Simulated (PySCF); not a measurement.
Excitations are Tamm–Dancoff values on a coarser integration grid. The basis has no diffuse functions, so Rydberg states are missing or too high.

## CH8Si3, SMILES `[SiH3][Si](=C)[SiH3]` (charge 0, multiplicity 1)

All values below come from PySCF with PBE0-D3(BJ)/def2-TZVP.

```yaml
HOMO: -6.64 eV
dipole_moment: 0.51 D
HOMO–LUMO gap: 4.92 eV
LUMO: -1.72 eV
S1 excitation (TDA): 4.87 eV
S1 oscillator strength: 0.005
brightest of the four lowest singlets (TDA): 5.12 eV
T1 excitation (TDA): 2.26 eV
S1–T1 gap (TDA): 2.61 eV
vertical ionisation energy (Delta-SCF): 8.31 eV
total_energy: -910.9673 Ha
cost: around 2.2 core-minutes (rough)
```

```xyz
12

C      0.6078     1.9671     0.0204
Si     0.1017     0.3288     0.0035
Si    -2.1320    -0.1513    -0.4392
Si     1.6724    -1.3362     0.4239
H     -0.0757     2.7885    -0.1671
H      1.6344     2.2567     0.2192
H     -2.7466    -0.8827     0.7011
H     -2.2538    -1.0044    -1.6517
H     -2.8588     1.1265    -0.6576
H      1.7644    -2.2723    -0.7287
H      2.9948    -0.6965     0.6494
H      1.2913    -2.1242     1.6267
```
